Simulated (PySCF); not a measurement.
H$_{2}$AlFO$_{2}$ (SMILES [OH][Al]([OH])[F]), singlet, geometry from GFN2-xTB (such geometries of metal compounds can be far from the true shape).

PySCF was given this input:
```python
from pyscf import gto, scf, dft, solvent

mol = gto.M(
    atom='''
Al    0.00119955    0.00151916   -0.00023626
F    -1.28095269   -1.03138307   -0.08172451
O    -0.13699250    1.39552673   -0.85997767
H     0.32417745    2.19451172   -1.07231224
O     1.33034136   -0.37737635    0.90371988
H     1.64201168   -1.07701625    1.46096657
''',
    basis='def2-svp',
    verbose=4,
)

mf = dft.RKS(mol)
mf.xc = 'pbe'
mf = mf.ddCOSMO()
mf.with_solvent.eps = 8.93
mf.kernel()
```

Question: What does this run give for the HOMO-LUMO gap, number of basis functions, HOMO energy, nuclear repulsion energy, dipole moment, total energy?

Answer: 
- HOMO-LUMO gap = 6.11 eV
- number of basis functions = 70
- HOMO energy = -7.12 eV
- nuclear repulsion energy = 162.7122 Eh
- dipole moment = 2.43 D
- total energy = -493.4381 Eh
